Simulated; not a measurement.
Saddle point of C2H8AlNO, closed shell (C₂H₈AlNO ([CH3][NH][Al]([CH3])[OH]) → CH₃AlO ([CH2][Al][OH]) + CH₅N ([CH3][NH2]) (still joined by a long Al–N bond); bonds formed: N2–H5; bonds broken: C4–H5; bonds weakened to dative contacts: Al1–N2), PBE0-D4/def2-TZVP structure:

| atom | x (Å) | y (Å) | z (Å) |
| --- | --- | --- | --- |
| Al1 | -1.1093 | 0.6758 | -0.0898 |
| N2 | 0.5445 | -0.1904 | -0.6475 |
| C3 | 0.9223 | -1.4664 | -0.0542 |
| C4 | -0.0654 | 1.9589 | 0.7445 |
| H5 | 0.7767 | 0.7214 | 0.1485 |
| O6 | -2.5444 | -0.2221 | -0.1490 |
| H7 | 0.9268 | -0.0807 | -1.5784 |
| H8 | 0.3834 | -2.3092 | -0.4962 |
| H9 | 1.9952 | -1.6540 | -0.1467 |
| H10 | 0.6844 | -1.4401 | 1.0142 |
| H11 | -0.3271 | 2.4843 | 1.6608 |
| H12 | 0.4438 | 2.6429 | 0.0549 |
| H13 | -2.6310 | -1.1202 | -0.4613 |

Energies are electronic, without zero-point energy. Barriers and step energies count from the start structure reached by relaxing down the imaginary mode; all methods use the PBE0-D4 structures, on which another method's saddle can fall below an end. Basis: def2-TZVPP, with def2-QZVPP for the basis limit; cores frozen in the correlated methods. B3LYP uses VWN-RPA correlation. Extrapolation: Hartree–Fock as exp(−7.88 √X), correlation as X^−2.97.

| method | barrier (kcal/mol) | step energy (kcal/mol) |
| --- | --- | --- |
| SPW92 | 59.84 | 51.19 |
| PBE-D4 | ? | 52.22 |
| BLYP-D4 | 67.37 | 52.85 |
| r2SCAN-D4 | 68.61 | 54.23 |
| B97M-V | 72.00 | 54.81 |
| PBE0-D4 | 69.07 | 54.50 |
| B3LYP-D4 | 71.21 | 54.80 |
| r2SCAN0-D4 | 71.74 | 55.66 |
| BHLYP-D4 | 76.96 | 57.13 |
| CAM-B3LYP-D4 | 73.53 | 56.39 |
| wB97X-V | ? | 56.62 |
| wB97M-V | 72.16 | 55.13 |
| B2PLYP | 72.27 | 55.14 |
| PBE-QIDH | 72.36 | 55.88 |
| RPA on PBE | ? | 53.21 |
| HF | 86.68 | 59.40 |
| MP2 | 71.46 | 55.13 |
| CCSD | 75.31 | 55.38 |
| CCSD(T) | 72.46 | 54.11 |

Question: Fill in the withheld barriers. (To be estimated.)

Answer: The calculation gives: wB97X-V 73.97; RPA on PBE 71.54; PBE-D4 64.17 kcal/mol. Each is the energy of the saddle less that of the start structure, by the same method.

For comparison, the barrier by CCSD(T) at an estimated basis limit (MP2 extrapolated from triple and quadruple zeta, plus CCSD(T) − MP2 in triple zeta) is 72.45 kcal/mol.

T1 diagnostic: at most 0.014. The start structure is not quite a true minimum (one mode of 27i cm⁻¹).

Labels in which every atom is bracketed show which atoms are joined, not bond orders.

For scale, one of the runs: CCSD(T)/def2-TZVPP, 278 basis functions, launched by `dft run in.yaml --threads 8 --pin off --events-out ev --progress --plain --max-ram 19148MiB`. The run took 66 s on 8 CPU threads of a Oxide Virtual Turin-like (shared host), with 7.9 GiB of host memory at its peak.
